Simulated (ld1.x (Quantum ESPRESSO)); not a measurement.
# Building the TM potential for Ce (PBEsol, scalar-relativistic).

- Element: Ce (Z = 58)
- Generator: ld1.x (Quantum ESPRESSO) 7.5
- Type: norm-conserving Troullier–Martins (Kleinman–Bylander form)
- Functional: PBEsol
- Relativity: scalar-relativistic
- Frozen core: [Kr] 4d10
- Valence charge: 12
- Reference configuration: 4f1 5s2 5p6 5d1 6s2 6p0
- Partial waves: 5s (bound): rc 2.40 bohr; 5p (bound): rc 2.70 bohr; 5d (bound): rc 2.65 bohr; 4f (bound): rc 1.70 bohr
- Local potential: all-electron potential smoothed inside 1.30 bohr (lloc = -2)
- Core correction: none

Occupied shells without a wave of their own: 6s. They enter only through the test configuration that unscreens the potential.

All-electron outer shells of the reference configuration (PBEsol, scalar-relativistic, ld1.x):

| shell | level (eV) | outermost node (bohr) | outermost maximum (bohr) |
| --- | --- | --- | --- |
| 4p | -210.81 | 0.33 | 0.62 |
| 4d | -110.40 | 0.31 | 0.66 |
| 5s | -40.61 | 0.75 | 1.37 |
| 5p | -23.22 | 0.81 | 1.55 |
| 4f | -5.42 | – | 0.71 |
| 6s | -3.77 | 1.82 | 3.72 |
| 5d | -3.07 | 0.92 | 2.18 |
| 6p | -1.33 | 2.15 | 4.84 |

(1) Is a potential produced?

Answers

(1) No. ld1.x (Quantum ESPRESSO) 7.5 stopped with "run_pseudo: Errors in PS-KS equation": the pseudo-atom solver did not find the valence states with the expected number of nodes, which is the usual sign of a ghost state. Before that it printed "Warning: n=2, l=0 expected 1 nodes, found 2".

Time and hardware: the calculation behind this lasted 1.7 s of wall time on one thread (processor not recorded).
